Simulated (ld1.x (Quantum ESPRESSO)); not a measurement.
## Reading a pseudo-wave (Cm (Z = 96))

Columns: radius, all-electron u(r) and pseudo u(r) of the 7s shell (level -7.06 eV) of curium in the configuration [Rn] 5f7 6d1 7s1.5 7p0; BLYP, scalar-relativistic, PAW scheme, ld1.x (Quantum ESPRESSO) 7.5.

| r (bohr) | all-electron | pseudo |
| --- | --- | --- |
| 0.235 | -0.1312 | 0.0626 |
| 0.470 | 0.1830 | 0.1251 |
| 0.705 | -0.0122 | 0.1872 |
| 0.940 | -0.2536 | 0.2485 |
| 1.175 | -0.2754 | 0.3083 |
| 1.410 | -0.1467 | 0.3659 |
| 1.645 | 0.0351 | 0.4203 |
| 1.880 | 0.2119 | 0.4702 |
| 2.115 | 0.3584 | 0.5142 |
| 2.350 | 0.4675 | 0.5510 |
| 2.585 | 0.5410 | 0.5793 |
| 2.820 | 0.5841 | 0.5978 |
| 3.055 | 0.6026 | 0.6057 |
| 3.290 | 0.6022 | 0.6024 |
| 3.525 | 0.5877 | 0.5877 |
| 3.760 | 0.5632 | 0.5632 |
| 3.995 | 0.5320 | 0.5320 |
| 4.230 | 0.4966 | 0.4966 |
| 4.465 | 0.4591 | 0.4591 |
| 4.700 | 0.4210 | 0.4210 |
| 4.935 | 0.3833 | 0.3833 |
| 5.170 | 0.3470 | 0.3470 |
| 5.405 | 0.3124 | 0.3124 |
| 5.640 | 0.2799 | 0.2799 |
| 5.875 | 0.2498 | 0.2498 |
| 6.110 | 0.2221 | 0.2221 |

Question: How many radial nodes do the two functions have?

Answer: The all-electron 7s function has n − l − 1 = 6 (the table is too coarse to show those close to the nucleus); the pseudo-wave has 0, since the states of the same l below it are removed with the core.

Question: At about which radius was the pseudo-wave matched?

Answer: 3.45 bohr, where the columns begin to agree (steps of 0.23 bohr).

Question: Is the pseudo-wave norm-conserving?

Answer: No, it belongs to a PAW set: the norm inside the radius is not constrained, and the difference is carried by the augmentation charge.

Timing: the calculation behind this took 5.3 s (wall time) on one thread (processor not recorded).
